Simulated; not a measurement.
The astatine ion At2.6+, configuration [Hg] 6p(1/2: 2, 3/2: 0.4) (fractional occupations, a model configuration). Calculated with a radial shooting solver on a logarithmic mesh with Libxc functionals: Dirac Kohn-Sham, LDA (Slater exchange, Perdew-Wang correlation), spin-unpolarised, spherical densities, finite nucleus; Fermi nuclear charge, rms radius 5.5391 fm.

Unscreened Slater integrals over Kohn-Sham orbitals (hartree). Large and small components are both included.

| integral | value |
|---|---|
| F0(6p3/2,6p3/2) | 0.38027 |
| F2(6p3/2,6p3/2) | 0.20915 |
| F0(6p3/2,6p1/2) | 0.39841 |
| G2(6p3/2,6p1/2) | 0.21121 |
| F0(6p3/2,6s1/2) | 0.41914 |
| G1(6p3/2,6s1/2) | 0.25226 |
| F0(6p3/2,5d5/2) | 0.46440 |
| F2(6p3/2,5d5/2) | 0.15063 |
| G1(6p3/2,5d5/2) | 0.051389 |
| G3(6p3/2,5d5/2) | 0.046475 |
| F0(6p1/2,6p1/2) | 0.42082 |
| F0(6p1/2,6s1/2) | 0.44713 |
| G1(6p1/2,6s1/2) | 0.30360 |
| F0(6p1/2,5d5/2) | 0.50698 |
| G3(6p1/2,5d5/2) | 0.068220 |
| F0(6s1/2,6s1/2) | 0.48102 |
| F0(6s1/2,5d5/2) | 0.56499 |
| G2(6s1/2,5d5/2) | 0.11608 |
| F0(5d5/2,5d5/2) | 0.79456 |
| F2(5d5/2,5d5/2) | 0.41829 |
| F4(5d5/2,5d5/2) | 0.28146 |

Cost: the calculation behind this took 0.14 s on one thread (processor not recorded).
